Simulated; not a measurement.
Correlation energies of C$_{5}$H$_{14}$Cl$_{2}$O$_{2}$Si$_{2}$ (`CO[Si](C)(C)C[Si](Cl)(Cl)OC`) by basis set

Z-matrix (Å, degrees):
```
C
O 1 1.405
H 1 1.092 2 108.4
H 1 1.096 2 111.7 3 118.8
H 1 1.097 2 111.7 3 -119.2
Si 2 1.646 1 125.0 3 178.6
C 6 1.857 2 105.7 1 -177.2
C 6 1.869 2 110.6 1 -56.4
C 6 1.887 2 110.6 1 62.4
H 7 1.092 6 110.7 2 -58.3
H 7 1.093 6 111.3 2 -178.9
H 7 1.093 6 110.3 2 61.4
H 8 1.093 6 110.8 2 -57.9
H 8 1.093 6 111.8 2 62.7
H 8 1.094 6 110.8 2 -177.5
Si 9 1.839 6 118.7 2 58.8
H 9 1.096 6 109.2 2 -65.2
H 9 1.098 6 107.7 2 -179.6
Cl 16 2.038 9 111.4 6 -66.8
Cl 16 2.061 9 109.1 6 174.2
O 16 1.623 9 114.2 6 52.9
C 21 1.411 16 126.1 9 71.4
H 22 1.094 21 111.1 16 55.4
H 22 1.090 21 107.8 16 174.8
H 22 1.095 21 111.3 16 -66.2
```

The species carries charge 0 and has multiplicity 1. Geometry: relaxed with PBE0-D4/def2-TZVP. It is one conformer, not always the lowest. Frozen core, restricted reference. CBS rows extrapolate triple and quadruple zeta; past MP2 they add the triple-zeta difference.

| basis | HF (Eh) | MP2 corr. |
| --- | --- | --- |
| def2-TZVPP | -1844.51913 | -1.96413 |
| def2-QZVPP | -1844.57924 | -2.11647 |

(1) Estimate the CCSD correlation energy and the (T) correction in each basis where they were run (hartree).

Results:

(1) 
```tsv
basis	CCSD corr.	(T)
def2-TZVPP	-2.06743	-0.08386
CBS(def2)	-2.33261	as TZ
```

Wall times of runs on this molecule (25 atoms): PBE0-D4/def2-TZVPP single point, 6.5 s; MP2/def2-QZVPP single point, 20 s; PBE0-D4/def2-TZVP relaxation, 36 s. They ran on one NVIDIA H100 GPU, with 6 threads (processor not recorded). Some GPUs were shared with other jobs. The program was a development build.
